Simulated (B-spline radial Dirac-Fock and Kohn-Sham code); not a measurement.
Ionisation of each subshell: Md¹⁰⁰⁺

System: the Md¹⁰⁰⁺ ion in the configuration 1s1; nuclear rms radius 5.8921 fm (A = 258).

Method: Dirac-Fock (average of configuration) total-energy differences with a finite nucleus, the Breit interaction including its frequency dependence, and self-energy and vacuum-polarisation corrections. Computed with a radial B-spline solver. Correlation and solid-state effects are left out. Energies are counted from the vacuum level.

All terms are in eV, carry their sign (relaxation lowers the binding energy) and add up to the binding energy; ⟨r⟩ is the mean radius of the orbital in the initial state.

| subshell | −ε (Koopmans) | relaxation | Gaunt | retardation | QED | binding energy | ⟨r⟩ (bohr) |
| --- | --- | --- | --- | --- | --- | --- | --- |
| 1s | 165135.2 | 0.00 | 0.00 | 0.00 | -373.27 | 164762.0 | 0.012 |

For the deepest level, K (1s), the Breit terms make up 0.000 % of the binding energy, QED -0.227 % and orbital relaxation 0.000 %.

Going to the tabulated ground configuration of the next ion removes an electron from K (1s), computed at 164762.0 eV. NIST lists 164764 ± 7 eV as the ionisation energy of this species (theoretical), +2.03 eV from the computed value, within the stated uncertainty.
